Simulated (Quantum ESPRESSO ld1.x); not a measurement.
All-electron atom: the uranium ion U11+ in [Hg] 6p1. Calculated with ld1.x of Quantum ESPRESSO 7.5: scalar-relativistic Kohn-Sham, LDA (Slater exchange, Perdew-Zunger correlation), spin-polarised, spherical densities, point nucleus; open shells are filled with parallel spins first.

Unscreened Slater integrals over Kohn-Sham orbitals (hartree). They are taken over the spin-up orbitals.

| integral | value |
|---|---|
| F0(6p,6p) | 0.60097 |
| F2(6p,6p) | 0.33177 |
| F0(6p,6s) | 0.63521 |
| G1(6p,6s) | 0.40944 |
| F0(6p,5d) | 0.71258 |
| F2(6p,5d) | 0.26954 |
| G1(6p,5d) | 0.082344 |
| G3(6p,5d) | 0.081539 |
| F0(6p,5p) | 0.73068 |
| F2(6p,5p) | 0.24133 |
| G0(6p,5p) | 0.045017 |
| G2(6p,5p) | 0.062874 |
| F0(6s,6s) | 0.68043 |
| F0(6s,5d) | 0.78594 |
| G2(6s,5d) | 0.14265 |
| F0(6s,5p) | 0.80905 |
| G1(6s,5p) | 0.079899 |
| F0(5d,5d) | 1.0483 |
| F2(5d,5d) | 0.55837 |
| F4(5d,5d) | 0.38192 |
| F0(5d,5p) | 1.1176 |
| F2(5d,5p) | 0.58726 |
| G1(5d,5p) | 0.73365 |
| G3(5d,5p) | 0.46397 |
| F0(5p,5p) | 1.2076 |
| F2(5p,5p) | 0.65215 |

Derived for the open shells (J is the average intra-shell exchange parameter used in DFT+U). 6p: J = F2/5 = 0.06635 hartree.

The calculation behind this took 0.96 s of wall time on one thread (processor not recorded).
